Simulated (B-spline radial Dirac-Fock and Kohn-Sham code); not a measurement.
## Auger decay of the L1 hole in Fr

System: the free francium atom in the configuration [Rn] 7s1.

Calculated with a radial atomic solver, using independent-particle radiative and Coulomb Auger rates from relativistic LDA hole-state orbitals, with Dirac-Fock energies. Kinetic energies are configuration averages from the vacuum level; the two-hole energies are estimated from single-hole states.

```
transition  kinetic energy (eV)  width (meV)  share (%)
   L1-L2N4                85.45         77.8        0.6
   L1-L2N5                117.1         95.1        0.7
   L1-L3M4                351.6         3440       25.7
   L1-L2N6                437.3          203        1.5
   L1-L2N7                445.3          271        2.0
   L1-L2O1                472.6         71.7        0.5
   L1-L3M5                496.6         4320       32.3
   L1-L3N1               2403.6          252        1.9
   L1-L3N2               2549.2          102        0.8
   L1-L3N3               2723.0          131        1.0
   L1-L3N4               2959.7          475        3.5
   L1-L3N5               2993.4          570        4.3
   L1-L3N6               3312.1          350        2.6
   L1-L3N7               3320.1          427        3.2
   L1-L3O4               3528.8         76.1        0.6
   L1-L3O5               3534.5         89.5        0.7
   L1-M1M1               9239.9         73.3        0.5
   L1-M1M2               9585.2          153        1.1
   L1-M1M3              10249.1          234        1.7
   L1-M1M4              10764.7          177        1.3
   L1-M1M5              10901.5          219        1.6
   L1-M2M5              11227.8         83.6        0.6
   L1-M4M5              12413.6          304        2.3
   L1-M5M5              12552.1         79.8        0.6
```

Coster-Kronig rates are the weakest part of this model and often come out 1.5 to 2.5 times too large. The listed channels hold 92 % of the non-radiative rate. Summed by principal shells, of 13.4 eV in all: LLM 58.0 %, LLN 22.1 %, LMM 10.3 %, LMN 4.3 %, LLO 3.5 %, LMO 0.8 %.
